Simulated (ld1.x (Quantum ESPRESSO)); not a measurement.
**u(r) = r·R(r): atom against pseudo-atom (Am (Z = 95))**

Columns: radius, all-electron u(r) and pseudo u(r) of the 7p shell (level -1.12 eV) of americium in the configuration [Rn] 5f6 6d1 7s2 7p0; PBE, scalar-relativistic, TM scheme, ld1.x (Quantum ESPRESSO) 7.5.

```tsv
r (bohr)	all-electron	pseudo
0.175	0.0184	-0.0027
0.350	0.0184	-0.0105
0.525	-0.1060	-0.0225
0.700	-0.0704	-0.0373
0.875	0.0370	-0.0534
1.050	0.1289	-0.0691
1.225	0.1769	-0.0834
1.400	0.1830	-0.0959
1.575	0.1579	-0.1068
1.750	0.1132	-0.1170
1.925	0.0578	-0.1277
2.100	-0.0018	-0.1403
2.275	-0.0615	-0.1562
2.450	-0.1187	-0.1766
2.625	-0.1718	-0.2023
2.800	-0.2201	-0.2330
2.975	-0.2634	-0.2672
3.150	-0.3015	-0.3021
3.325	-0.3346	-0.3346
3.500	-0.3629	-0.3629
3.675	-0.3867	-0.3867
3.850	-0.4061	-0.4061
4.025	-0.4215	-0.4215
4.200	-0.4332	-0.4332
4.375	-0.4416	-0.4416
4.550	-0.4469	-0.4469
```

How many radial nodes do the two functions have?

The all-electron 7p function has n − l − 1 = 5 (the table is too coarse to show those close to the nucleus); the pseudo-wave has 0, since the states of the same l below it are removed with the core.

At about which radius was the pseudo-wave matched?

3.50 bohr, where the columns begin to agree (steps of 0.17 bohr).

Is the pseudo-wave norm-conserving?

Yes: the TM scheme keeps the norm inside the radius equal to the all-electron one, which fixes the energy derivative of the logarithmic derivative at the level.

Run time: the calculation behind this needed 2.6 s on one thread (processor not recorded).
